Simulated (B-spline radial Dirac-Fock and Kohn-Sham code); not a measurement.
The computed values come from a radial atomic solver: relaxed Dirac-Fock hole states (ΔSCF) with Breit and QED corrections and a finite nucleus. Correlation energy is missing from these numbers.

Question: An atom or ion in its tabulated ground configuration has these computed binding energies (the last is its least bound level). Which is it?

```
level  binding energy (eV)
   2s              32942.9
2p1/2              31954.8
2p3/2              25208.4
3p1/2              10283.6
3p3/2               8643.9
4d5/2               3570.4
   4f               3198.8
```

Answer: Lr⁵⁵⁺: Z = 103 with 48 electrons, [Kr] 4d10 4f2.

Question: Identify the element and charge state from the binding energies below (tabulated ground configuration; the least bound level is included).

```
level  binding energy (eV)
    K              37252.1
   L1               6951.4
   L2               6599.3
   M1               2314.0
   M2               2168.5
   M3               2093.3
 M4,5               1855.2
```

Answer: Cs³⁰⁺: Z = 55 with 25 electrons, [Ar] 3d7. The hydrogen-like estimate √(E/Ry) = 52.3 for the K level lies 2.7 below Z (screening lowers it, relativity raises it); the outermost level, at 1855.2 eV, fixes the charge.

Question: An atom or ion in its tabulated ground configuration has these computed binding energies (the last is its least bound level). Which is it?

| level | binding energy (eV) |
| --- | --- |
| 1s | 103580.0 |
| 2s | 21090.8 |
| 2p1/2 | 20354.2 |
| 2p3/2 | 17476.1 |
| 3s | 7018.9 |
| 4p3/2 | 2847.9 |
| 4d | 2606.5 |

Answer: Fr⁴⁸⁺: Z = 87 with 39 electrons, [Kr] 4d3. The hydrogen-like estimate √(E/Ry) = 87.3 for the K level lies 0.3 above Z (screening lowers it, relativity raises it); the outermost level, at 2606.5 eV, fixes the charge.

Question: An atom or ion in its tabulated ground configuration has these computed binding energies (the last is its least bound level). Which is it?

| level | binding energy (eV) |
| --- | --- |
| K | 50428.8 |
| L2 | 8122.1 |
| M2 | 1883.1 |
| M4 | 1408.5 |
| N4 | 333.9 |
| N5 | 328.0 |
| O2,3 | 171.7 |

Answer: Gd¹⁰⁺: Z = 64 with 54 electrons, [Kr] 4d10 4f5 5s2 5p1. The hydrogen-like estimate √(E/Ry) = 60.9 for the K level lies 3.1 below Z (screening lowers it, relativity raises it); the outermost level, at 171.7 eV, fixes the charge.

Question: Identify the element and charge state from the binding energies below (tabulated ground configuration; the least bound level is included).

```
level  binding energy (eV)
    K              51094.0
   L1              10551.4
   L3               9482.0
   M1               3944.1
   M2               3771.7
   M3               3614.4
 M4,5               3373.0
```

Answer: Eu⁴³⁺: Z = 63 with 20 electrons, [Ar] 3d2. The hydrogen-like estimate √(E/Ry) = 61.3 for the K level lies 1.7 below Z (screening lowers it, relativity raises it); the outermost level, at 3373.0 eV, fixes the charge.
